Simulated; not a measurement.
A set of 12 reactions (group exchange), with CCSD(T)/CBS values in kJ/mol:

```
                                                                                                         reaction      ΔE
                                             `[CH3][AlH][Se]C` + `B/C=C/[SiH3]` → `CB/C=C/[SiH3]` + `C[Se][AlH2]`    -3.9
                                                                `N[CH2][Zn][F]` + SiH₄ → `N[CH2][Zn][SiH3]` + H–F    75.1
`[SiH3][SiH2][GeH2][GeH2][SiH2][GeH3]` + `[SiH3][GeH3]` → `[SiH3][GeH2][GeH2][SiH2][GeH3]` + `[SiH3][SiH2][GeH3]`     3.1
                                                                  `C[SiH2][TeH]` + `BSC` → `CSB[TeH]` + `C[SiH3]`     4.7
                                                             `C=[CH][GaH2]` + `FCNCF` → `C=[CH][GaH][F]` + `CNCF`  -162.8
                                                    `[SiH3]N[SiH2][SeH]` + `BN=C` → `C=NB[SeH]` + `[SiH3]N[SiH3]`    16.5
                                       `N[SiH2][AlH][SiH2]S` + `N=C[SiH3]` → `N=C[SiH2][SiH2]N` + `[AlH2][SiH2]S`     8.3
                                                    `N=C([SeH])[SiH2]Cl` + `CNCN` → `CNC[SeH]` + `N=C(N)[SiH2]Cl`   -25.0
                                                   `[Cl][In]([Cl])[SeH]` + `OCO` → `OC(O)[SeH]` + `[Cl][InH][Cl]`   163.5
                                                `C[Te][SiH2]O` + `[SiH3][SiH3]` → `C[Te][SiH2][SiH3]` + `O[SiH3]`    -4.9
                                          `[OH][Ga]([Cl])[O][SiH3]` + `CCC` → `C[CH](C)[Ga]([Cl])[O][SiH3]` + H₂O    51.6
                                                          `CC(=O)C(C)(C)C(C)C` + `CC` → `CCC(C)(C)C(C)C` + `CC=O`    28.5
```

Program: an electronic-structure code. Geometries: PBE0-D4/def2-TZVP. ΔE: electronic, gas phase. CBS: MP2 limit from def2 TZ/QZ plus the TZ coupled-cluster correction, frozen cores. This one scheme is used for every species. Double bonds are as drawn, so ΔE can hold a change between cis and trans. Functionals use def2-TZVPP. B3LYP here is the variant with VWN-RPA as its local correlation; programs differ in this. Elements past krypton have def2 core potentials. For Ga, Ge, In, Se, Te outer-core shells are correlated without core-valence functions, which leaves a few kJ/mol of doubt a bond. Scalar relativity is left out up to krypton. One conformer a species, not always the lowest. Close contacts that the SMILES don't draw, and that count in the energies: S···Al 2.50 Å in `N[SiH2][AlH][SiH2]S`.

Task: Give the mean, mean absolute and largest difference (level minus CCSD(T)/CBS, kJ/mol) for: PBE-D4, r2SCAN-D4, PBE0-D4, B3LYP-D4, ωB97X-V, B2PLYP, PBE, r2SCAN, HF/def2-TZVPP, MP2/def2-TZVPP, CCSD/def2-TZVPP, HF/def2-QZVPP, MP2/def2-QZVPP, CCSD/CBS(def2). (An estimate is asked.)

Result: The calculation gave: 
```csv
level,mean,mean absolute,largest
PBE-D4,-1.1,6.2,-17.4
r2SCAN-D4,0.8,5.1,-13.8
PBE0-D4,-0.6,5.1,-14.8
B3LYP-D4,0.2,3.2,-7.6
ωB97X-V,1.1,5.1,13.1
B2PLYP,1.0,4.2,18.2
PBE,-0.7,7.1,-16.5
r2SCAN,0.9,5.4,14.1
HF/def2-TZVPP,3.7,12.1,38.3
MP2/def2-TZVPP,-0.2,3.0,8.7
CCSD/def2-TZVPP,0.6,2.9,14.1
HF/def2-QZVPP,4.1,12.5,39.3
MP2/def2-QZVPP,-0.2,2.7,-8.3
CCSD/CBS(def2),0.3,1.9,-4.5
```

The largest T1 diagnostic in the set is 0.016, for `BN=C` (customary mark 0.02).

CCSD(T)/CBS is a level of theory with its own doubt, and the functionals carry their triple-zeta basis error, so these figures describe this set and don't rank the functionals.

Wall-clock times of runs on species here (2 to 26 atoms): PBE-D4/def2-TZVPP single point (48 runs), 0.2 to 4.7 s each on 2 to 6 threads, plus one NVIDIA H100 GPU for 5 of the runs; r2SCAN-D4/def2-TZVPP single point (48 runs), 0.45 to 8 s each on 2 to 6 threads, plus one NVIDIA H100 GPU for 5 of the runs; wB97X-V/def2-TZVPP single point (48 runs), 0.4 to 13 s each on 2 to 6 threads, plus one NVIDIA H100 GPU for 5 of the runs; CCSD(T)/def2-QZVPP single point (7 runs), 0.75 s to 4.8 min each on 2 threads, plus one NVIDIA H100 GPU for 3 of the runs; PBE0-D4/def2-TZVP relaxation (48 runs), 0.76 s to 3.2 min each on 2 to 6 threads, plus one NVIDIA H100 GPU for 6 of the runs; PBE0-D4/def2-TZVP vibrational analysis (31 runs), 0.8 s to 3.9 min each on 2 to 4 threads. They ran on various AMD EPYC, Arm Neoverse and Intel Xeon processors (where recorded). Some hosts and some GPUs were shared with other jobs. The program was a development build.
